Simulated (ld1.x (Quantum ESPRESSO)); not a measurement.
What one change does to a pseudopotential (polonium, TM)

polonium (Po), norm-conserving Troullier–Martins (Kleinman–Bylander form), made with ld1.x (Quantum ESPRESSO) 7.5 (LDA (PZ), scalar-relativistic). Core [Xe] 4f14, reference 5d10 6s2 6p2 (charge +2). Waves: 6s (bound): rc 1.60 bohr; 6p (bound): rc 1.80 bohr; 5d (bound): rc 1.50 bohr. Local part: all-electron potential smoothed inside 1.70 bohr (lloc = -2). Core correction: a·sin(br)/r model core inside 0.80 bohr.

All-electron outer shells of the reference configuration (LDA (PZ), scalar-relativistic, ld1.x):

```tsv
shell	level (eV)	outermost node (bohr)	outermost maximum (bohr)
5p	-124.69	0.47	0.83
5d	-51.63	0.50	0.99
6s	-34.35	0.95	1.77
6p	-21.48	1.10	2.16
```

Change: all radii but the core radius scaled by about 1.36 (s 2.18, p 2.46, d 2.04 bohr); local potential all-electron potential smoothed inside 2.32 bohr (lloc = -2).

Cutoffs: the cutoffs (Ry, on a coarse ladder) from which the occupation-weighted sum of valence levels, in a spherical-Bessel basis at the reference potential, stays within 10 and 1 mRy of its value at 400 Ry; they do not see the model core or the augmentation charge, which bear on the density cutoff. Errors are all-electron minus pseudo energies relative to the spin-unpolarised reference configuration.

Question: How do hardness, ghosts and transferability respond?

Answer: The potential gets softer (70 Ry and 110 Ry → 55 Ry and 90 Ry); of the 9 tests that both files solve, the error grows in 5 and shrinks in 4 by more than 15 % and 0.3 meV (median size 29.0 → 22.7 meV); neither file shows a bound ghost. A larger radius leaves more room for a smooth pseudo-wave, so fewer plane waves are needed.

| quantity | base | changed |
| --- | --- | --- |
| cutoff, loose | 70 Ry | 55 Ry |
| cutoff, tight | 110 Ry | 90 Ry |
| loose cutoff by channel (10 mRy a level) | s 30 Ry, p 30 Ry, d 50 Ry | s 21 Ry, p 12 Ry, d 45 Ry |
| bound ghosts | none | none |
| error for 5d10 6s2 6p4, meV [ΔE -26.72 eV] | +41 | +23 |
| error for 5d10 6s2 6p3, meV [ΔE -17.28 eV] | +17 | +11 |
| error for 5d10 6s2 6p1, meV [ΔE 25.87 eV] | -4.4 | -12 |
| error for 5d9 6s2 6p5, meV [ΔE 2.57 eV] | -161 | -324 |
| error for 5d9 6s2 6p4, meV [ΔE 13.13 eV] | -99 | -285 |
| error for 5d10 6s2 6p3.5, meV [ΔE -22.93 eV] | +29 | +17 |
| error for 5d10 6s2 6p0, meV [ΔE 60.89 eV] | -8.1 | -34 |
| error for 5d10 6s2 6p2 (spin-polarised), meV [ΔE -0.63 eV] | +3.8 | +6.0 |
| error for 5d10 6s2 6p4 (spin-polarised), meV [ΔE -27.16 eV] | +47 | +28 |

Timing: of two timed runs behind this, the shorter took 2.1 s of wall time and the longer 3.3 s, on one thread (processor not recorded).
